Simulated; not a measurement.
The copernicium ion Cn0.5+, configuration [Hg] 5f14 6p5.5 6d10 7s2 (fractional occupations, a model configuration).

Method: Dirac Kohn-Sham, PBE, spin-unpolarised, spherical densities, finite nucleus; open shells are shared between the two j in proportion to 2j + 1; Fermi nuclear charge, rms radius 6.07 fm (estimated from 0.836 A^(1/3) + 0.57 fm); computed with a radial shooting solver on a logarithmic mesh with Libxc functionals.

Energy parts (eV):
total: -1288587.30
kinetic: 1838791.10
electron-nucleus: -3567539.74
Hartree: 459290.57
exchange-correlation: -19129.23

Orbitals (lengths in bohr, moments of r in powers of bohr; <r^-3> diverges for s and p1/2):
orbital     occ.  eigenvalue (eV)  <r^-3>   <1/r>      <r^2>
1s1/2          2        -191342.3       -   185.8  0.0001411
2s1/2          2        -38869.80       -   49.81   0.002001
2p1/2          2        -37909.46       -   50.57   0.001285
2p3/2          4        -27068.78   74110   28.75   0.002433
3s1/2          2        -10408.67       -   17.44    0.01324
3p1/2          2        -9928.263       -   17.52    0.01153
3p3/2          4        -7308.997   20150   11.72    0.01750
3d3/2          4        -6544.997    3651   11.62    0.01281
3d5/2          6        -6097.327    2428   10.76    0.01432
4s1/2          2        -2969.761       -   7.409    0.05958
4p1/2          2        -2732.707       -   7.347    0.05769
4p3/2          4        -1987.173    5906   5.376    0.08175
4d3/2          4        -1615.931    1047   5.208    0.07759
4d5/2          6        -1495.482   670.9   4.900    0.08442
4f5/2          6        -1008.292   182.5   4.686    0.07232
4f7/2          8        -972.8840   165.3   4.572    0.07532
5s1/2          2        -769.4859       -   3.418     0.2307
5p1/2          2        -663.2632       -   3.320     0.2391
5p3/2          4        -450.3002    1680   2.556     0.3354
5d3/2          4        -294.9336   268.8   2.353     0.3788
5d5/2          6        -264.7711   168.5   2.226     0.4129
5f5/2          6         -81.9034   33.80   1.853     0.5731
5f7/2          8         -75.5731   30.03   1.805     0.6012
6s1/2          2        -140.9625       -   1.517     0.9625
6p1/2    1.83333        -102.7317       -   1.406      1.101
6p3/2    3.66667         -58.5709   323.2   1.073      1.686
6d3/2          4         -15.6723   31.60  0.8021      3.052
6d5/2          6         -12.3102   18.03  0.7374      3.610
7s1/2          2         -13.8912       -  0.5426      6.358

The highest occupied level is 6d5/2 at -12.310 eV. The density falls to 0.001 e/bohr^3 at r = 4.15 bohr.

Run time: the calculation behind this took 0.21 s of wall time on one thread (processor not recorded).
